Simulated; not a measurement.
Consider the substitution at a C–B bond: `CB(N)C=[Se]` + H₂Te → `[Se]=C[TeH]` + `CBN`.

Gas-phase electronic energies from the program, PBE0-D4/def2-TZVP geometries. CCSD(T)/CBS adds triple-zeta CCSD(T) − MP2 to the extrapolated MP2 energy (def2 sets, frozen cores). Functionals use def2-TZVPP. B3LYP here is the variant with VWN-RPA as its local correlation; programs differ in this. def2 core potentials past Kr. For Se, Te outer-core shells are correlated without core-valence functions, which leaves a few kJ/mol of doubt a bond. Scalar relativity is left out up to krypton. Each species was taken in one conformer, which may not be the lowest.

CCSD(T)/CBS gives +24.8 kJ/mol.

Task: Another level gave +17.5 kJ/mol. Which?
A. PBE0-D4/def2-TZVPP
B. B3LYP/def2-TZVPP
C. ωB97X-V/def2-TZVPP
D. PBE-D4/def2-TZVPP

Result: B. B3LYP 17.5, PBE0-D4 22.4, PBE-D4 13.2, ωB97X-V 30.7 kJ/mol.

Largest T1 diagnostic among the species: 0.015.

In def2-TZVPP, CCSD(T) changes the Hartree–Fock value by −7.2 kJ/mol (the triples alone add −3.9 kJ/mol) and MP2 changes it by −17.2 kJ/mol. From PBE to PBE0 (25 % exact exchange), in def2-TZVPP and without D4, ΔE moves by +9.3 kJ/mol.

CCSD(T)/CBS has its own doubt, a few kJ/mol and more with outer-core shells, so smaller differences from it don't rank the levels.

Wall-clock times of runs on species here (3 to 11 atoms): PBE-D4/def2-TZVPP single point (4 runs), 0.3 to 3 s each on 2 to 4 threads; PBE0-D4/def2-TZVP vibrational analysis (3 runs), 1.5 to 65 s each on 2 threads. The processor was Arm Neoverse V2 (where recorded). Some hosts were shared with other jobs. The program was a development build.
